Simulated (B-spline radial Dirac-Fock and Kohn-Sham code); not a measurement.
**Electron momentum distribution of Cf²⁹⁺: Compton profiles**

System: the Cf²⁹⁺ ion, configuration 1s2 2s2 2p6 3s2 3p6 3d10 4s2 4p6 4d10 4f14 5s2 5p6 5d1.

Input file task.json (cfg lists n, l and occupation; rrms is the nuclear radius in fm):

```json
{"items": [{
  "Z": 98,
  "q": 29,
  "cfg": [[1, 0, 2], [2, 0, 2], [2, 1, 6], [3, 0, 2], [3, 1, 6], [3, 2, 10], [4, 0, 2], [4, 1, 6], [4, 2, 10], [4, 3, 14], [5, 0, 2], [5, 1, 6], [5, 2, 1]],
  "A": 251,
  "rrms": 5.8435,
  "do": ["scatter"],
  "s": [0.0, 0.04, 0.05, 0.07, 0.09, 0.11, 0.14, 0.18, 0.23, 0.3, 0.38, 0.48, 0.61, 0.78, 1.0, 1.27, 1.62, 2.06, 2.63, 3.35, 4.28, 5.45, 6.95],
  "pz": [0, 0.1, 0.2, 0.3, 0.4, 0.5, 0.6, 0.8, 1.0, 1.2, 1.4, 1.6, 1.8, 2.0, 2.5, 3.0, 4.0, 5.0, 7.0, 10.0, 15.0, 20.0, 30.0, 40.0, 60.0, 100.0],
  "hv_scatter": [2000, 5000, 10000, 20000, 30000, 50000, 100000, 500000]
}]}
```

Run with: `python xray_run.py task.json out`

These are calculated numbers from an atomic code on a B-spline grid; the model is the impulse approximation on relativistic Hartree-Fock (Dirac-Fock) wave functions, averaged over the configuration. pz is in atomic units of momentum; subshell profiles are per electron, for a selection of subshells; open shells are spread over both j values by their weights.

```csv
pz,J total,J 1s1/2,J 4s1/2,J 4d5/2,J 5d5/2
0,3.651,0.00670,0.102,0.0540,0.105
0.3,3.643,0.00670,0.102,0.0540,0.105
0.4,3.637,0.00670,0.102,0.0540,0.105
0.5,3.629,0.00670,0.101,0.0540,0.105
0.6,3.619,0.00670,0.100,0.0540,0.105
0.8,3.593,0.00670,0.0988,0.0540,0.105
1,3.560,0.00670,0.0967,0.0540,0.105
1.2,3.518,0.00670,0.0943,0.0540,0.105
1.4,3.469,0.00670,0.0915,0.0540,0.105
1.6,3.412,0.00669,0.0884,0.0540,0.104
1.8,3.347,0.00669,0.0850,0.0540,0.103
2,3.276,0.00669,0.0814,0.0540,0.102
2.5,3.077,0.00669,0.0717,0.0538,0.0961
3,2.866,0.00668,0.0614,0.0535,0.0860
4,2.484,0.00667,0.0420,0.0520,0.0564
5,2.200,0.00666,0.0270,0.0486,0.0285
7,1.761,0.00662,0.0130,0.0360,0.00834
10,1.146,0.00655,0.0111,0.0150,0.00666
15,0.5871,0.00637,0.00525,0.00283,0.00119
20,0.3401,0.00613,0.00144,0.00233,0.000609
30,0.1387,0.00551,0.000989,0.00117,0.000359
40,0.06806,0.00479,0.000375,0.000347,0.000110
60,0.02282,0.00337,3.94e-05,2.97e-05,9.48e-06
100,0.005624,0.00148,2.68e-05,< 1e-6,< 1e-6
```

J(0) = 3.651. The 5p3/2 subshell gives the largest part, 14 %.

Mean momentum ⟨p⟩ by subshell (a.u.): 1s1/2 127, 2s1/2 44.9, 2p1/2 57.8, 2p3/2 44.5, 3s1/2 22.0, 3p1/2 26.1, 3p3/2 22.1, 3d3/2 26.6, 3d5/2 25.4, 4s1/2 11.9, 4p1/2 13.4, 4p3/2 11.8, 4d3/2 13.3, 4d5/2 12.9, 4f5/2 14.3, 4f7/2 14.1, 5s1/2 6.70, 5p1/2 7.29, 5p3/2 6.67, 5d3/2 7.20, 5d5/2 7.03.
